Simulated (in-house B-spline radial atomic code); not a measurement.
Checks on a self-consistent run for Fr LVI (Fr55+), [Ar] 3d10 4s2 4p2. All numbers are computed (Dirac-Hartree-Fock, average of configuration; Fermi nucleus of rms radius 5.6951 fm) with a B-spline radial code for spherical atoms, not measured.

| orbital | q | ε (Eh) | <1/r> | <r²> | small-component weight |
| --- | --- | --- | --- | --- | --- |
| 1s1/2 | 2 | -3858.35371 | 111.267 | 0.000305597 | 0.11187 |
| 2s1/2 | 2 | -804.55107 | 27.8806 | 0.00452313 | 0.026197 |
| 2p1/2 | 2 | -777.92166 | 27.7749 | 0.00315942 | 0.026245 |
| 2p3/2 | 4 | -670.47202 | 21.3967 | 0.0043178 | 0.022703 |
| 3s1/2 | 2 | -281.50870 | 10.4011 | 0.0282271 | 0.0092436 |
| 3p1/2 | 2 | -269.72925 | 10.2804 | 0.025509 | 0.0091443 |
| 3p3/2 | 4 | -244.03945 | 8.62315 | 0.0310272 | 0.0081893 |
| 3d3/2 | 4 | -225.89047 | 8.48173 | 0.0233035 | 0.0079883 |
| 3d5/2 | 6 | -220.51985 | 8.12688 | 0.0247764 | 0.0077347 |
| 4s1/2 | 2 | -135.94594 | 4.9919 | 0.110094 | 0.004109 |
| 4p1/2 | 0.66667 | -131.10995 | 4.92893 | 0.107344 | 0.0040579 |
| 4p3/2 | 1.3333 | -122.49320 | 4.35661 | 0.123253 | 0.0037561 |

Electron-electron repulsion V_ee = 3530.4221 hartree.

Question: What total energy follows from the eigenvalues?

Answer: The eigenvalues count the repulsion twice, so E = Σqε - V_ee = -18391.478 - 3530.422 = -21921.901 hartree; the run printed -21921.901.

Question: Does the Dirac virial theorem hold?

Answer: For a point nucleus E = -2c²Σq·w, with w the small-component weight. Here Σq·w = 0.58327 and c = 137.0360, so the ratio E/(-2c²Σq·w) is 1.000719; the finite nucleus accounts for the departure from 1.

Question: What diamagnetic shielding (Lamb formula) and susceptibility (Langevin formula) do the radii give?

Answer: σ = (α²/3)Σq<1/r> = 597.054/(3·137.036²) = 10598 ppm, and χ = -0.79199×10⁻⁶·Σq<r²> = -0.7625×10⁻⁶ cm³/mol with Σq<r²> = 0.96279 bohr². Both are non-relativistic formulas without the paramagnetism of open shells; for so heavy an element the full relativistic shielding is larger by tens of per cent and can be twice as large.

Timing: a run of the calculation behind this needed 0.76 s of wall time on one thread (processor not recorded).
